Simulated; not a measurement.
Two isomers of CH8O2Si2: A = `C[SiH](O)[SiH2]O`, B = `OC[SiH](O)[SiH3]`.

Gas-phase electronic energies from the program, PBE0-D4/def2-TZVP geometries. CCSD(T)/CBS is the MP2 limit (def2-TZVPP, def2-QZVPP) plus CCSD(T) − MP2 in def2-TZVPP, frozen cores. DFT in def2-TZVPP. One conformer a species, not always the lowest.

A:

```xyz
13

C    -1.555    1.471    0.174
Si   -0.170    0.377    0.766
O    -0.819   -0.974    1.469
Si    1.212   -0.464   -0.942
O     1.447   -2.021   -0.396
H    -2.209    1.736    1.008
H    -2.156    0.969   -0.588
H    -1.159    2.397   -0.252
H     0.653    1.139    1.753
H    -0.308   -1.777    1.338
H     0.567   -0.480   -2.290
H     2.517    0.242   -1.112
H     1.979   -2.614   -0.928
```

B:

```xyz
13

O     1.269   -0.136   -2.353
C     0.824    0.602   -1.222
Si    0.299   -0.571    0.160
O    -0.674   -1.728   -0.537
Si   -0.791    0.564    1.905
H     0.651   -0.859   -2.499
H     0.008    1.290   -1.491
H     1.660    1.226   -0.894
H     1.486   -1.312    0.657
H    -1.615   -1.551   -0.580
H    -2.090    1.112    1.418
H     0.042    1.702    2.383
H    -1.071   -0.340    3.053
```

Question: Which isomer does CCSD(T)/CBS put lower? Give the gap. (Best estimate.)

Answer: the program gave: A, by 47.1 kcal/mol.

Question: Give E(B) − E(A) in kcal/mol with r2SCAN-D4, PBE0-D4, CCSD(T)/def2-TZVPP, ωB97M-V, CCSD/def2-TZVPP, PBE-D4, HF/def2-TZVPP. (Estimate.)

Answer: the program gave: r2SCAN-D4 46.2, PBE0-D4 44.6, CCSD(T)/def2-TZVPP 46.2, ωB97M-V 46.4, CCSD/def2-TZVPP 46.7, PBE-D4 42.8, HF/def2-TZVPP 48.2. None reverses the order clearly.

Largest T1 diagnostic: 0.012.

From PBE to PBE0 (25 % exact exchange), in def2-TZVPP and without D4, E(B) − E(A) moves by +1.8 kcal/mol.

Wall times of runs on species here (13 atoms): PBE-D4/def2-TZVPP single point (2 runs), 3 to 3.8 s each; PBE0-D4/def2-TZVPP single point (2 runs), 3.9 to 5.5 s each; r2SCAN-D4/def2-TZVPP single point (2 runs), 5.5 to 6.5 s each; MP2/def2-QZVPP single point (2 runs), 26 to 39 s each; PBE0-D4/def2-TZVP relaxation (2 runs), 61 to 71 s each; CCSD(T)/def2-TZVPP single point (2 runs), 4.4 to 5.1 min each. They ran on 4 threads of Arm Neoverse V1 or Arm Neoverse V2. The hosts were shared, and the program was a development build.
